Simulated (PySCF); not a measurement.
## Correlation energy of Es⁷¹⁺ (einsteinium, charge +71)

Starting occupation: [Ar] 3d10. Computed with PySCF 2.14 in an even-tempered Gaussian basis (17 s from 9.2 bohr⁻², ratio 2.6; 15 p from 12 bohr⁻², ratio 2.6; 10 d from 12 bohr⁻², ratio 2.6; 5 f from 12 bohr⁻², ratio 2.8), with X2C-1e with screened-nucleus spin-orbit coupling, Gaussian nucleus. Frozen: [Ar]; 10 electrons correlated; the 94 highest virtual spinors left out.

MP2 pair energies summed by pair of shells (mhartree):

| pair | energy | share (%) |
| --- | --- | --- |
| 3d3/2-3d5/2 | -192.27 | 49.5 |
| 3d5/2-3d5/2 | -136.66 | 35.2 |
| 3d3/2-3d3/2 | -59.38 | 15.3 |

Total MP2 correlation energy: -388.31 mhartree.

The virtual space was cut to 70 spinors, which keep -383.72 of the -388.31 mhartree of MP2 correlation.

```json
{"level": "CCSD", "correlation energy (mhartree)": "-381.23"}
{"level": "(T)", "correlation energy (mhartree)": "-0.08"}
{"level": "CCSD(T)", "correlation energy (mhartree)": "-381.31"}
```

Diagnostics: T1 = 2.5e-05, largest double amplitude 0.004.

Cost of the coupled-cluster step: 82 s of wall time on 1 thread of Neoverse-V1 (shared host), for 10 occupied and 70 virtual spinors.

At this charge the one-electron X2C treatment keeps the bare 1/r₁₂, with no two-electron picture change or Breit term. The effect here is smaller than on the frozen 1s shell.
